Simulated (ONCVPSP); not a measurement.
**Pseudopotential generation for Ra: ONCV, PBE, scalar-relativistic.**

Ra, optimised norm-conserving Vanderbilt (ONCV), made with ONCVPSP 4.0.1 (PBE, scalar-relativistic). Core [Xe] 4f14 5d10, reference 6s2 6p6 7s2. Waves: 6s+7s: rc 3.10 bohr, ncon 4, nbas 8, qcut 4.2 1/bohr, 3 projectors, debl 1.2 Ha; 6p: rc 2.10 bohr, ncon 5, nbas 9, qcut 3.7 1/bohr, 2 projectors, debl 0.3 Ha; d scattering state at 0.03 Ha: rc 3.20 bohr, ncon 4, nbas 8, qcut 2.7 1/bohr, 3 projectors, debl 4 Ha. Local part: polynomial inside 2.00 bohr (lpopt 5, dvloc0 0 Ha). Core correction: Teter function, fcfact 4.5, rcfact 1.35.

In the p channel the program set the typed energies aside and used -0.609, 0.250 Ha. In the d channel the program set the typed energies aside and used 0.050, 4.050, 8.050 Ha.

All-electron outer shells of the reference configuration (PBE, scalar-relativistic, ld1.x):

```csv
shell,level (eV),outermost node (bohr),outermost maximum (bohr)
6s,-34.97,0.86,1.53
6p,-16.58,0.98,1.84
7s,-3.28,2.00,4.10
```

What the tests gave:

* Cutoffs needed: 29 Ha and 55 Ha (the cutoffs (Ha) at which the residual kinetic energy of the hardest occupied pseudo-wave falls to 1 and 0.1 mHa per electron)
* Ghost test: no bound ghost flagged; GHOST(+) flagged for s at 92.3 eV, d at 93.3 eV, p at 120.8 eV, d at 304.9 eV, d at 485.2 eV
* Largest excitation error: -28 meV (all-electron minus pseudo) for 6s2 6p5 7s2, out of 4 test configurations
* rms error of d²Exc/dni dnj: 5.97 mHa without and 1.14 mHa with the model core

Generation and tests took about 4.8 s on one core of a shared server CPU.
